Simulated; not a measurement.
One change: `C=C([SeH])B[SiH3]` becomes `C=C(Cl)[SeH]`.

PBE0-D4/def2-TZVP geometries, multiplicity 1. Each molecule was computed in one conformer, which needn't be the lowest.

Scalar relativity is left out up to krypton. Spin–orbit coupling is left out; it splits and shifts lone-pair levels of the heavy atoms by tenths of an eV.

```json
{"property": "ideal-gas entropy at 298 K and 1 bar (rigid rotor, harmonic PBE0-D4/def2-TZVP) / J/(mol·K)", "`C=C([SeH])B[SiH3]`": "392"}
{"property": "HOMO energy (PBE0/def2-TZVPP) / eV", "`C=C([SeH])B[SiH3]`": "-6.59"}
{"property": "LUMO energy (B3LYP/def2-TZVPP) / eV", "`C=C([SeH])B[SiH3]`": "-2.83"}
{"property": "HOMO–LUMO gap (ωB97M-V/def2-TZVPP) / eV", "`C=C([SeH])B[SiH3]`": "7.97"}
{"property": "HOMO energy (PBE/def2-TZVPP) / eV", "`C=C([SeH])B[SiH3]`": "-5.58"}
{"property": "LUMO energy (PBE0/def2-TZVPP) / eV", "`C=C([SeH])B[SiH3]`": "-2.68"}
```

(1) What does the change do to each property? (Best estimate.)

Answers

(1) Computed: 
| property | `C=C(Cl)[SeH]` | shift |
| --- | --- | --- |
| ideal-gas entropy at 298 K and 1 bar (rigid rotor, harmonic PBE0-D4/def2-TZVP) / J/(mol·K) | 317 | -75 |
| HOMO energy (PBE0/def2-TZVPP) / eV | -6.83 | -0.24 |
| LUMO energy (B3LYP/def2-TZVPP) / eV | -0.91 | 1.92 |
| HOMO–LUMO gap (ωB97M-V/def2-TZVPP) / eV | 10.35 | 2.38 |
| HOMO energy (PBE/def2-TZVPP) / eV | -5.73 | -0.15 |
| LUMO energy (PBE0/def2-TZVPP) / eV | -0.69 | 1.99 |

With PBE0 the HOMO falls by 0.24 eV and the LUMO rises by 1.99 eV, so the gap widens by about 2.23 eV. PBE moves the HOMO by -0.15 eV and ωB97M-V by -0.28 eV. The zero-point energy changes by -95.3 kJ/mol with -15 modes. Modes under 60 cm⁻¹, often nearly free rotors, make the harmonic entropy too high.

B3LYP here is the variant with VWN-RPA as its local correlation; programs differ in this.

Positive LUMOs are unbound, so they and the gaps depend on the basis.

Wall times of runs on species here (7 to 12 atoms): PBE0-D4/def2-TZVPP single point (2 runs), 4.2 to 6 s each; B97M-V/def2-TZVPP single point (2 runs), 13 to 15 s each; wB97M-V/def2-TZVPP single point (2 runs), 16 to 21 s each; PBE0-D4/def2-TZVP relaxation (2 runs), 38 s to 4.3 min each; PBE0-D4/def2-TZVP vibrational analysis (2 runs), 2.5 to 4.6 min each. They ran on 2 to 4 threads of Arm Neoverse V1 (where recorded). Some hosts were shared, so the times are rough. The program was a development build.
